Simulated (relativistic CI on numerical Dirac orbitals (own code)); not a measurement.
## What each ingredient does to the levels of Ac XXXIV

Base calculation: Dirac-Coulomb-Breit CI, KLI orbitals optimised for each configuration, QED by a radiative potential, unscaled Slater integrals.

CI space (outside the closed core [Ar] 3d10): 4s²4p⁶4d¹⁰4f¹⁰, 4s²4p⁶4d¹⁰4f⁹5s, 4s²4p⁶4d⁹4f¹¹, 4s²4p⁶4d¹⁰4f⁸5s², 4s²4p⁶4d⁸4f¹², 4s²4p⁶4d¹⁰4f⁹5p, 4s²4p⁶4d¹⁰4f⁸5s5p, 4s²4p⁵4d¹⁰4f¹¹, 4s²4p⁶4d⁹4f¹⁰5s, 4s4p⁶4d¹⁰4f¹¹, 4s²4p⁴4d¹⁰4f¹², 4s²4p⁶4d¹⁰4f⁹6s, 4p⁶4d¹⁰4f¹², 4s4p⁶4d⁹4f¹², 4s4p⁵4d¹⁰4f¹². Levels of other configurations are missing.

Variants: (1) non-relativistic limit; (2) only the first configuration. Shifts of the energy above 4s²4p⁶4d¹⁰4f¹⁰ ⁵I8, in cm⁻¹, for the lowest level and the first level of each name with at least 55 % of one term (blank where a level changes its place among those of its configuration and J or its character, or is not in the variant):

```csv
Level,Base,Δ(1),Δ(2)
4s²4p⁶4d¹⁰4f¹⁰ ⁵I8,0.0,0.0,0.0
4s²4p⁶4d¹⁰4f¹⁰ ⁵I7,67789.5,-67789.5,-123.8
4s²4p⁶4d¹⁰4f¹⁰ ³L9,126856.2,-52025.4,-1209.7
4s²4p⁶4d¹⁰4f¹⁰ ³M10,147813.8,-57640.2,-2103.4
4s²4p⁶4d¹⁰4f¹⁰ ³P0,162540.0,-85969.5,+7861.5
4s²4p⁶4d¹⁰4f¹⁰ ³P1,184647.8,,+5325.5
4s²4p⁶4d¹⁰4f¹⁰ ⁵G4,208712.7,,+4063.2
4s²4p⁶4d¹⁰4f¹⁰ ³M9,215444.6,-125271.0,-1843.9
```

At this charge energies of transitions that change n are usually good to better than 1 %, and those within a shell (Δn = 0) to a few per cent. Terms inside the open d or f shell come out 10 to 20 % too wide with unscaled integrals.

Ionisation energy from the two ground configurations alone: base 1329.51 eV. The NIST ASD value (theoretical) is 1310 eV.

LS names give the leading component of a level, which can be under half, so a name can repeat, a term be missing and a line seem to break the LS rules.

Cost: 3 timed runs behind this took 0.14 to 16 s of wall time each, on one thread (processor not recorded).
